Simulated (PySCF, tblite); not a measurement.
Isomers of CH8F2Si3, one GFN2-xTB conformer each. Single-point energies are computed at PBE0/pcSseg-1 (PySCF, gas phase, no added dispersion term), electronic only.

Task: Rank them by PBE0/pcSseg-1 energy, lowest first (kJ/mol).
A. `[F:1][SiH2:2][CH:3]([SiH3:4])[SiH2:5][F:6]` with F1–Si2–C3–Si4 -60°, Si2–C3–Si5–F6 57°
B. `[F:1][SiH2:2][CH2:3][SiH2:4][SiH2:5][F:6]` with F1–Si2–C3–Si4 -53°, Si2–C3–Si4–Si5 68°, C3–Si4–Si5–F6 57°
C. `[CH3:1][Si@:2]([F:3])([SiH3:4])[SiH2:5][F:6]` with C1–Si2–Si5–F6 86°
D. `[F:1][CH:2]([F:3])[SiH:4]([SiH3:5])[SiH3:6]` with F1–C2–Si4–Si5 60°

Result: A (0.0), B (17.0), C (24.4), D (368.7).

As drawn, the lowest has an Si–F bond, which the highest lacks; the highest has two fluorines on one carbon and an Si–Si bond, which the lowest lacks. Neighbours about 10 kJ/mol apart or less (F[SiH2]C[SiH2][SiH2]F and C[Si@](F)([SiH3])[SiH2]F) can change places with a better method, another conformer or zero-point energy. GFN2-xTB itself gives, in the same order: 0.0, 25.0, 50.8, 412.3. Both levels put the same isomer lowest; measured from each level's own lowest isomer, the values differ by up to 43.6 kJ/mol (FC(F)[SiH]([SiH3])[SiH3]: 412.3 against 368.7).

Task: Which frontier levels, dipoles and rotational constants go with these structures?

Result: 
```csv
SMILES,"HOMO (eV, PBE0/pcSseg-1)",LUMO (eV),dipole (D),"A, B, C (MHz)"
F[SiH2]C([SiH3])[SiH2]F,-8.99,-0.50,2.13,"1852, 1414, 942.9"
F[SiH2]C[SiH2][SiH2]F,-8.56,-0.69,2.70,"2539, 1023, 851.7"
C[Si@](F)([SiH3])[SiH2]F,-8.20,-1.50,1.15,"1981, 1170, 969.7"
FC(F)[SiH]([SiH3])[SiH3],-8.36,-0.82,1.88,"1729, 1331, 894.0"
```

Task: What happens when harmonic zero-point energies from GFN2-xTB frequencies are added?

Result: 
| SMILES | ZPE (kJ/mol) | electronic (kJ/mol) | with ZPE (kJ/mol) |
| --- | --- | --- | --- |
| F[SiH2]C([SiH3])[SiH2]F | 207.4 | 0.0 | 0.0 |
| F[SiH2]C[SiH2][SiH2]F | 212.9 | 17.0 | 22.6 |
| C[Si@](F)([SiH3])[SiH2]F | 215.9 | 24.4 | 32.9 |
| FC(F)[SiH]([SiH3])[SiH3] | 201.2 | 368.7 | 362.4 |

The zero-point energies span 14.7 kJ/mol. The order is unchanged.

Wall times with 14 atoms in the input: PBE0/pcSseg-1 NMR shielding in PySCF (4 runs), 19 to 35 s each. They ran on one thread of Arm Neoverse N1 or Arm Neoverse V2. Each time covers all that its run computed. The hosts were shared with other jobs, which can slow a run.
